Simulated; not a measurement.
Results of a calculation; reference values are marked as such.
Np47+, 46 electrons, occupied as [Kr] 4d10.

Level of theory: scalar-relativistic Kohn-Sham, PBEsol, spin-polarised, spherical densities, finite nucleus; Fermi nuclear charge, rms radius 5.7436 fm (a radial shooting solver on a logarithmic mesh with Libxc functionals).

Energy parts (eV):
part                       energy
total                  -742590.99
kinetic                 882843.16
electron-nucleus      -1778905.64
Hartree                 163904.44
exchange-correlation    -10432.96

Orbitals (lengths in bohr, moments of r in powers of bohr; <r^-3> diverges for s and p1/2):
orbital,occ.,eigenvalue (eV),<r^-3>
1s,2,-121172.6,-
2s,2,-24532.34,-
2p,6,-20697.93,49700
3s,2,-7825.262,-
3p,6,-6758.026,12320
3d,10,-5857.610,1355
4s,2,-3401.362,-
4p,6,-3021.575,3909
4d,10,-2667.436,419.3

The highest occupied level is 4d at -2667.4 eV. For comparison, the ionisation energy in NIST's Atomic Spectra Database is 2675 eV (theoretical). In exact Kohn-Sham theory the highest level is minus the ionisation energy; the functional's error, spin-orbit coupling or QED terms that a run lacks, the filling of open shells and the uncertainty of a tabulated value can all part the two. The electron density at the nucleus is 7.449e+06 e/bohr^3 (large components only).

Beside tabulated values, note that scalar-relativistic runs lack spin-orbit coupling.

Run time: the calculation behind this needed 0.18 s of wall time on one thread (processor not recorded).
